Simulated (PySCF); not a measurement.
All of these have the formula C5H11FSi. Computed, not measured: PySCF 2.14.0, density-fitted response routines, TDDFT CAM-B3LYP/def2-SVPD, vertical, gas phase, core orbitals frozen in the response. Geometries: GFN2-xTB; one conformer of each isolated species. Triplets are in the Tamm–Dancoff approximation. 'Strongest' means the level of largest summed f among the lowest 8 singlets; it needn't be the same kind of state in each.

Question: Rank by computed LUMO energy, highest first.
A. `C[SiH](C)/C=C/CF`
B. `[SiH2]1[C@H]([C@H](F)CC1)C`
C. `CC/C(=C\[SiH3])CF`
D. `CC1(C)C[C@H](F)[SiH2]1`

Answer: B (1.14 eV), A (0.95 eV), D (0.83 eV), C (0.64 eV).

```
                 SMILES  LUMO (eV)  first f ≥ 0.01 (nm)  α (au)  f (S1)  strongest (eV)    S1 mainly
C[C@@H]1[SiH2]CC[C@H]1F       1.14                  163    82.9   0.026            8.69    H→L (86%)
       C[SiH](C)/C=C/CF       0.95                  174    90.0   0.006            7.11  H-1→L (87%)
 CC1(C)C[C@H](F)[SiH2]1       0.83                  186    84.6   0.056            7.93    H→L (89%)
      CC/C(=C\[SiH3])CF       0.64                  189    89.1   0.390            6.58    H→L (96%)
```

H and L stand for HOMO and LUMO.

- `C[C@@H]1[SiH2]CC[C@H]1F`: Löwdin shares by element: HOMO carbon 50% or more, silicon 19% (atoms not listed hold the other 30%); LUMO silicon 28%, hydrogen 18% or more, carbon 14% or more (atoms not listed hold the other 40%).
- `C[SiH](C)/C=C/CF`: Löwdin shares by element: HOMO carbon 75% or more (atoms not listed hold the other 25%); LUMO carbon 64% or more, silicon 7% (atoms not listed hold the other 30%).
- `CC1(C)C[C@H](F)[SiH2]1`: Löwdin shares by element: HOMO carbon 39% or more, silicon 22%, fluorine 11% (atoms not listed hold the other 28%); LUMO silicon 33%, hydrogen 21% or more, carbon 10% or more (atoms not listed hold the other 37%).
- `CC/C(=C\[SiH3])CF`: Löwdin shares by element: HOMO carbon 71% or more, silicon 6% (atoms not listed hold the other 22%); LUMO carbon 52% or more, silicon 17% (atoms not listed hold the other 31%).

Without π bonds the low states are Rydberg-like; a valence basis with one diffuse set may place them up to an eV too high.

Run times: 4 timed runs behind this (TDDFT CAM-B3LYP/def2-SVPD; inputs of 18 atoms) needed 91 s to 1.8 min of wall time each, on one thread of Arm Neoverse N1. The hosts were shared, so the times are rough.
